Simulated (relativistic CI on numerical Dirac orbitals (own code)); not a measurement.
## Inner-shell lines of Ds⁸¹⁺

These numbers are calculated, not measured: Dirac-Coulomb-Breit CI, KLI orbitals optimised for each configuration, model QED, valence Slater integrals scaled by 0.9 (own radial code, finite nucleus).

Configuration list (outside the closed core 1s2 2s2 3s2 3p6 3d10): 2p6 4s, 2p5 4s2, 2p5 4s 4d, 2p5 4s 5s, 2p5 4p 4d, 2p6 4p, 2p5 4s 4p. Levels of other configurations are missing.

The table holds the strongest lines. The upper levels have an inner-shell vacancy. Auger decay, open to those above the ionisation limit, is not computed, and radiative decays to configurations outside the model are missing too. Absolute energies can be off by a few tenths of a per cent, and at this charge the scaling can make term splittings too narrow, so close lines can change order. LS names give the leading component, which can be well under half, for lower levels too. Brackets number the levels in order of energy.

| λ (Å) | Upper | Lower | A (s⁻¹) | gA (s⁻¹) |
| --- | --- | --- | --- | --- |
| 0.47941 | 2p5 4p 4d 2D_5/2 [61] | 2p6 4p 2P°_3/2 [3] | 3.26e+14 | 1.95e+15 |
| 0.479274 | 2p5 4p 4d 2P_3/2 [63] | 2p6 4p 2P°_3/2 [3] | 4.20e+14 | 1.68e+15 |
| 0.479174 | 2p5 4p 4d 2P_1/2 [44] | 2p6 4p 2P°_1/2 [2] | 3.74e+15 | 7.48e+15 |
| 0.479168 | 2p5 4p 4d 2P_1/2 [64] | 2p6 4p 2P°_3/2 [3] | 8.61e+14 | 1.72e+15 |
| 0.479101 | 2p5 4p 4d 2D_3/2 [45] | 2p6 4p 2P°_1/2 [2] | 3.67e+15 | 1.47e+16 |
| 0.479084 | 2p5 4s 4d 2P°_3/2 [30] | 2p6 4s 2S_1/2 [1] | 3.46e+15 | 1.38e+16 |
| 0.479083 | 2p5 4p 4d 2D_5/2 [66] | 2p6 4p 2P°_3/2 [3] | 2.72e+15 | 1.63e+16 |
| 0.478957 | 2p5 4s 4d 2P°_1/2 [34] | 2p6 4s 2S_1/2 [1] | 3.71e+15 | 7.43e+15 |
| 0.478841 | 2p5 4p 4d 2P_3/2 [68] | 2p6 4p 2P°_3/2 [3] | 8.01e+14 | 3.20e+15 |
| 0.478838 | 2p5 4p 4d 2D_5/2 [69] | 2p6 4p 2P°_3/2 [3] | 7.05e+14 | 4.23e+15 |
| 0.478811 | 2p5 4p 4d 2P_3/2 [70] | 2p6 4p 2P°_3/2 [3] | 2.44e+15 | 9.75e+15 |
| 0.478761 | 2p5 4p 4d 2S_1/2 [71] | 2p6 4p 2P°_3/2 [3] | 2.90e+15 | 5.79e+15 |
| 0.350126 | 2p5 4p 4d 2D_3/2 [94] | 2p6 4p 2P°_1/2 [2] | 2.79e+15 | 1.12e+16 |
| 0.350015 | 2p5 4s 4d 4D°_1/2 [87] | 2p6 4s 2S_1/2 [1] | 3.07e+15 | 6.13e+15 |
| 0.349974 | 2p5 4p 4d 4D_3/2 [102] | 2p6 4p 2P°_3/2 [3] | 8.13e+14 | 3.25e+15 |
| 0.349946 | 2p5 4s 4d 2P°_3/2 [88] | 2p6 4s 2S_1/2 [1] | 3.00e+15 | 1.20e+16 |
| 0.349944 | 2p5 4p 4d 2P_1/2 [95] | 2p6 4p 2P°_1/2 [2] | 2.97e+15 | 5.94e+15 |
| 0.349913 | 2p5 4p 4d 4D_3/2 [105] | 2p6 4p 2P°_3/2 [3] | 2.16e+15 | 8.65e+15 |
| 0.349882 | 2p5 4p 4d 4P_1/2 [106] | 2p6 4p 2P°_3/2 [3] | 2.89e+15 | 5.79e+15 |
| 0.349874 | 2p5 4p 4d 2D_5/2 [107] | 2p6 4p 2P°_3/2 [3] | 2.82e+15 | 1.69e+16 |

Time and hardware: the calculation behind this took 0.69 s of wall time on one thread (processor not recorded).
